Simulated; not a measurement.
Reactions of `[CH3][Cd][OH]`.

Program: an electronic-structure code. Geometries: PBE0-D4/def2-TZVP. ΔE: electronic, gas phase. CCSD(T)/CBS is the MP2 limit (def2-TZVPP, def2-QZVPP) plus CCSD(T) − MP2 in def2-TZVPP, frozen cores. This one scheme is used for every species. DFT in def2-TZVPP. Elements past krypton have def2 core potentials. For Cd outer-core shells are correlated without core-valence functions, which leaves a few kJ/mol of doubt a bond. Each species was taken in one conformer, which may not be the lowest.

```tsv
reaction	ωB97X-V (kJ/mol)	ωB97M-V (kJ/mol)	HF/CBS(def2) (kJ/mol)	CCSD/CBS(def2) (kJ/mol)	CCSD(T)/CBS(def2) (kJ/mol)
`[CH3][Cd][OH]` + `CC` → `C[CH2][Cd][CH3]` + H₂O	61	56	74	56	54
`[CH3][Cd][OH]` + `CC(C)O[SiH3]` → `CC(C)[O][Cd][OH]` + `C[SiH3]`	74	79	84	80	78
`[CH3][Cd][OH]` + CH₄ → `[CH3][Cd][CH3]` + H₂O	48	43	56	44	43
`[CH3][Cd][OH]` + H₂S → `[OH][Cd][SH]` + CH₄	-108	-107	-128	-110	-108
`[CH3][Cd][OH]` + `O[SiH2][SiH2][SiH2]F` → `[OH][Cd][OH]` + `C[SiH2][SiH2][SiH2]F`	64	69	73	68	67
`[CH3][Cd][OH]` + `F[Si](F)(Cl)O[SiH3]` → `[OH][Cd][O][SiH3]` + `C[Si](F)(F)Cl`	73	78	83	83	81
```

Largest T1 diagnostic: 0.017, for `[OH][Cd][OH]`.

Wall-clock times of runs on species here: PBE0-D4/def2-TZVP vibrational analysis (15 runs), 0.8 s to 4.1 min each. They ran on 2 to 4 threads of various AMD EPYC, Arm Neoverse and Intel Xeon processors (where recorded), plus one NVIDIA H100 GPU for one of the runs. Some shared hosts and GPUs; development build.
